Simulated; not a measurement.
The same redistribution along the group Ti, Zr, Hf.

Isolated molecules relaxed with PBE0-D4/def2-TZVP; ΔE leaves out vibrations. CCSD(T)/CBS is the MP2 limit (def2-TZVPP, def2-QZVPP) plus CCSD(T) − MP2 in def2-TZVPP, frozen cores. DFT in def2-TZVPP. Elements past krypton have def2 core potentials. For Hf, Ti, Zr outer-core shells are correlated without core-valence functions, which leaves a few kJ/mol of doubt a bond. Scalar relativity is left out up to krypton. Each species was taken in one conformer, which may not be the lowest.

```
                                                                                                   reaction  CCSD(T)/CBS(def2) (kJ/mol)
`C[N](C)[Ti]([F])([N](C)C)[N](C)C` + `FC1=N[SiH]1Cl` → `C[N](C)[Ti]([Cl])([N](C)C)[N](C)C` + `FC1=N[SiH]1F`                         -51
`C[N](C)[Zr]([F])([N](C)C)[N](C)C` + `FC1=N[SiH]1Cl` → `C[N](C)[Zr]([Cl])([N](C)C)[N](C)C` + `FC1=N[SiH]1F`                           ?
`C[N](C)[Hf]([F])([N](C)C)[N](C)C` + `FC1=N[SiH]1Cl` → `C[N](C)[Hf]([Cl])([N](C)C)[N](C)C` + `FC1=N[SiH]1F`                         -46
```

Question: Fill in the missing values. (Best estimate.)

Answer: Computed: `C[N](C)[Zr]([F])([N](C)C)[N](C)C` + `FC1=N[SiH]1Cl` → `C[N](C)[Zr]([Cl])([N](C)C)[N](C)C` + `FC1=N[SiH]1F`: -50.2 kJ/mol.

Largest T1 diagnostic: 0.022, for `C[N](C)[Ti]([Cl])([N](C)C)[N](C)C`.

Wall-clock times of runs on species here (6 to 29 atoms): PBE0-D4/def2-TZVPP single point (8 runs), 2.2 to 4.9 s each on 2 to 11 threads, plus one NVIDIA H100 GPU for 6 of the runs; CCSD(T)/def2-TZVPP single point (8 runs), 53 s to 2.4 min each on 2 to 11 threads, plus one NVIDIA H100 GPU for 6 of the runs. They ran on various AMD EPYC and Arm Neoverse processors. The hosts were shared, so the times are rough. The program was a development build.
